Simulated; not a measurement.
Total energies of InH2(NMe2) (C2H8InN) from the program at PBE-D4/def2-TZVPD, gas phase (1 Eh = 27.2114 eV = 2625.5 kJ/mol). The reference geometry is relaxed at B3LYP-D4/def2-SVP.

```
                 state   geometry  energy (Eh)
      charge 0 singlet  reference   -325.75202
     charge -1 doublet  reference   -325.75140
free In atom (doublet)          –   -190.11743
 free H atom (doublet)          –     -0.49962
 free N atom (quartet)          –    -54.53224
 free C atom (triplet)          –    -37.79605
```

In the def2 sets In takes a core potential; there is no spin–orbit coupling.

Question: Work out the vertical electron affinity, to the doublet.

Answer: E(charge 0 singlet) − E(charge -1 doublet) = -325.75202 − (-325.75140) = -0.00062 Eh = -0.02 eV; so near zero that its sign isn't settled.

Question: What is the binding energy per atom against free atoms?

Answer: Atoms: 1 × (-190.11743) + 8 × (-0.49962) + 1 × (-54.53224) + 2 × (-37.79605) = -324.23873 Eh. Binding: -324.23873 − (-325.75202) = 1.51329 Eh = 41.18 eV, or 3.43 eV for each of 12 atoms (no zero-point energy, no counterpoise term).

At PBE-D4/def2-TZVPD the highest occupied level of the charge -1 doublet lies above zero (up to 1.98 eV). Energy differences put its binding near zero (-0.02 eV; vertical, to the charge 0 singlet, at PBE-D4/def2-TZVPD), which leaves it undecided.

Cost: of two timed runs behind this (PBE-D4/def2-TZVPD single point; inputs of 12 atoms), the shorter took 2.8 s of wall time and the longer 6.5 s, on 4 threads of Arm Neoverse V2. Launch command: `dft run in.yaml --threads 4 --pin off --events-out ev --progress --plain --max-ram 3916MiB`. The hosts were shared, and the program was a development build.
